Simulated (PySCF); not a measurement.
Intended: HBClFS (SMILES FB(S)Cl), singlet, at a GFN2-xTB geometry, PySCF with LC-WPBE/6-31G, TDA.

The PySCF input:
```python
from pyscf import gto, scf, dft, tdscf

mol = gto.M(
    atom='''
B     0.063640    0.315376   -0.024141
Cl   -1.540658   -0.035747   -0.517427
F     0.474086    1.577062   -0.067854
S     1.211370   -0.940813    0.547327
H     2.224294   -0.109737    0.770419
''',
    basis='6-31g',
    charge=0,
    spin=0,
    verbose=4,
)

mf = dft.RKS(mol)
mf.xc = 'lc_wpbe'
mf.kernel()
td = mf.TDDFT_TDA()
td.nstates = 5
td.kernel()
td.analyze()
```

It wrote (shortened):

```
    S. Lehtola, C. Steigemann, M. J. T. Oliveira, and M. A. L. Marques,  SoftwareX 7, 1–5 (2018)
XC functionals = lc_wpbe
    O. A. Vydrov and G. E. Scuseria,  J. Chem. Phys. 125, 234109 (2006)
radial grids:
    Treutler-Ahlrichs [JCP 102, 346 (1995); DOI:10.1063/1.469408] (M4) radial grids

becke partition: Becke, JCP 88, 2547 (1988); DOI:10.1063/1.454033
pruning grids: <function nwchem_prune>
grids dens level: 3
symmetrized grids: False
atomic radii adjust function: <function treutler_atomic_radii_adjust>
small_rho_cutoff = 0
Set gradient conv threshold to 3.16228e-05
Initial guess from minao.
tot grids = 75880
init E= -983.91480209743
  HOMO = -0.357358852435454  LUMO = 0.0336359532880888  gap/eV = 10.63951
cycle= 1 E= -983.258714962728  delta_E= 0.656  |g|= 0.602  |ddm|= 2.24
  HOMO = -0.418737931439554  LUMO = 0.00152696959349541  gap/eV = 11.43599
cycle= 2 E= -983.299169741008  delta_E= -0.0405  |g|= 0.599  |ddm|= 1.16
  HOMO = -0.416323005003857  LUMO = 0.0416577927863675  gap/eV = 12.46229
cycle= 3 E= -983.359218949481  delta_E= -0.06  |g|= 0.0662  |ddm|= 0.453
  HOMO = -0.41665436619744  LUMO = 0.0595202373367458  gap/eV = 12.95737
cycle= 4 E= -983.36023430058  delta_E= -0.00102  |g|= 0.0217  |ddm|= 0.0997
  HOMO = -0.413509311211728  LUMO = 0.0579768197424526  gap/eV = 12.82979
cycle= 5 E= -983.360382764198  delta_E= -0.000148  |g|= 0.00236  |ddm|= 0.0368
  HOMO = -0.414147928303716  LUMO = 0.0573478085690144  gap/eV = 12.83005
cycle= 6 E= -983.360386449918  delta_E= -3.69e-06  |g|= 0.000379  |ddm|= 0.00744
  HOMO = -0.414130375637508  LUMO = 0.0574219087554364  gap/eV = 12.83159
cycle= 7 E= -983.36038655655  delta_E= -1.07e-07  |g|= 0.000107  |ddm|= 0.0013
  HOMO = -0.414128251856586  LUMO = 0.0574056993453156  gap/eV = 12.83109
cycle= 8 E= -983.360386566781  delta_E= -1.02e-08  |g|= 3.8e-05  |ddm|= 0.000369
  HOMO = -0.414133434539619  LUMO = 0.057408069687956  gap/eV = 12.83130
cycle= 9 E= -983.360386568019  delta_E= -1.24e-09  |g|= 1.05e-05  |ddm|= 0.000147
  HOMO = -0.414130677625629  LUMO = 0.0574091972898252  gap/eV = 12.83125
cycle= 10 E= -983.360386568132  delta_E= -1.13e-10  |g|= 3.18e-06  |ddm|= 4.13e-05
  HOMO = -0.414131881721057  LUMO = 0.0574085885254507  gap/eV = 12.83127
Extra cycle  E= -983.360386568139  delta_E= -7.05e-12  |g|= 1.69e-06  |ddm|= 8.98e-06
converged SCF energy = -983.360386568139
Traceback (most recent call last):
  File "input.py", line 20, in <module>
  File "site-packages/pyscf/scf/hf.py", line 1813, in __getattr__
AttributeError: 'RKS' object has no attribute 'TDDFT_TDA'
```

Question: Why isn't this the intended calculation, and what should change?

Answer: The class name is misspelt. The run stops with an error: `AttributeError: 'RKS' object has no attribute 'TDDFT_TDA'`. Mend: TDA.
```diff
 mf.kernel()
-td = mf.TDDFT_TDA()
+td = mf.TDA()
 td.nstates = 5
```
The mended run converges to -983.36039 Eh.
